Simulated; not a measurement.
Results of a calculation; reference values are marked as such.
Problem. Coulomb parameter of the 5f shell of the nobelium ion No3+ in the model configuration [Rn] 5f12 7p1, as a second difference U = [E(n + 0.25) + E(n - 0.25) - 2 E(n)] / (0.25)^2 with all orbitals relaxed. "Bare": the charge of the atom changes with n. "Screened": the 7p shell takes up the change at fixed total charge, which measures U(5f,5f) + U(7p,7p) - 2 U(5f,7p). Code: a radial shooting solver on a logarithmic mesh with Libxc functionals. Model: Dirac Kohn-Sham, PBE, spin-unpolarised, spherical densities, finite nucleus; open shells are shared between the two j in proportion to 2j + 1; Fermi nuclear charge, rms radius 5.9 fm (estimated from 0.836 A^(1/3) + 0.57 fm). Estimate both.

Solution. U(bare) = 16.982 eV, U(screened by 7p) = 6.715 eV.

Cost: 5 timed runs behind this took 0.2 s of wall time each, on one thread (processor not recorded).
